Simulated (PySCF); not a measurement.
Molfile (atoms numbered from 1):
```
C4H12SSi
     RDKit          3D

 18 17  0  0  0  0  0  0  0  0999 V2000
   -3.4884   -0.1645   -0.4270 C   0  0  0  0  0  0  0  0  0  0  0  0
   -2.1833    0.2527    0.2347 C   0  0  0  0  0  0  0  0  0  0  0  0
   -0.9475   -0.3396   -0.4439 C   0  0  0  0  0  0  0  0  0  0  0  0
    0.6737    0.1675    0.3595 Si  0  0  0  0  0  4  0  0  0  0  0  0
    2.2653   -0.7742   -0.7270 S   0  0  0  0  0  0  0  0  0  0  0  0
    3.6979   -0.1194    0.1883 C   0  0  0  0  0  0  0  0  0  0  0  0
   -4.3594    0.2745    0.0835 H   0  0  0  0  0  0  0  0  0  0  0  0
   -3.5202    0.1571   -1.4803 H   0  0  0  0  0  0  0  0  0  0  0  0
   -3.6086   -1.2596   -0.4133 H   0  0  0  0  0  0  0  0  0  0  0  0
   -2.1993   -0.0466    1.2974 H   0  0  0  0  0  0  0  0  0  0  0  0
   -2.1104    1.3544    0.2379 H   0  0  0  0  0  0  0  0  0  0  0  0
   -0.9089   -0.0384   -1.5057 H   0  0  0  0  0  0  0  0  0  0  0  0
   -0.9986   -1.4427   -0.4423 H   0  0  0  0  0  0  0  0  0  0  0  0
    0.7148   -0.2508    1.7986 H   0  0  0  0  0  0  0  0  0  0  0  0
    0.8464    1.6564    0.3303 H   0  0  0  0  0  0  0  0  0  0  0  0
    3.6822   -0.4381    1.2403 H   0  0  0  0  0  0  0  0  0  0  0  0
    3.7410    0.9779    0.1340 H   0  0  0  0  0  0  0  0  0  0  0  0
    4.5965   -0.5308   -0.2906 H   0  0  0  0  0  0  0  0  0  0  0  0
  1  2  1  0
  2  3  1  0
  3  4  1  0
  4  5  1  0
  5  6  1  0
  1  7  1  0
  1  8  1  0
  1  9  1  0
  2 10  1  0
  2 11  1  0
  3 12  1  0
  3 13  1  0
  4 14  1  0
  4 15  1  0
  6 16  1  0
  6 17  1  0
  6 18  1  0
M  END
```

Geometry: PBE0-D3(BJ)/def2-SVP; GIAO absolute shieldings from PySCF 2.14, gas phase, non-relativistic, averaged over equivalent atoms.

At WP04/pcSseg-1 (176 basis functions, 33 s wall time on 1 thread of an x86-64 server CPU, shared host):
```
      atoms  σ (ppm)
         C2    148.9
         C1    151.4
         C6    154.6
         C3    156.7
        Si4    349.1
         S5    648.2
    H14/H15    27.61
H16/H17/H18    29.69
    H10/H11    30.37
   H7/H8/H9    30.53
    H12/H13    30.90
```

Problem. Predict the values at PBE0/pcSseg-1 on the same geometry.

Solution. 
```json
{"atoms": "C2", "σ at PBE0/pcSseg-1": "163.5", "change": "+14.6"}
{"atoms": "C1", "σ at PBE0/pcSseg-1": "164.3", "change": "+12.9"}
{"atoms": "C6", "σ at PBE0/pcSseg-1": "169.8", "change": "+15.2"}
{"atoms": "C3", "σ at PBE0/pcSseg-1": "169.6", "change": "+12.9"}
{"atoms": "Si4", "σ at PBE0/pcSseg-1": "363.6", "change": "+14.5"}
{"atoms": "S5", "σ at PBE0/pcSseg-1": "716.6", "change": "+68.4"}
{"atoms": "H14/H15", "σ at PBE0/pcSseg-1": "26.66", "change": "-0.95"}
{"atoms": "H16/H17/H18", "σ at PBE0/pcSseg-1": "29.34", "change": "-0.35"}
{"atoms": "H10/H11", "σ at PBE0/pcSseg-1": "30.02", "change": "-0.35"}
{"atoms": "H7/H8/H9", "σ at PBE0/pcSseg-1": "30.18", "change": "-0.35"}
{"atoms": "H12/H13", "σ at PBE0/pcSseg-1": "30.52", "change": "-0.38"}
```

The largest change is at S5 (sulfur bonded to C, Si). Cost: 176 basis functions, 29 s wall time on 1 thread of an x86-64 server CPU, shared host. The order of the carbon signals changes between the two levels.
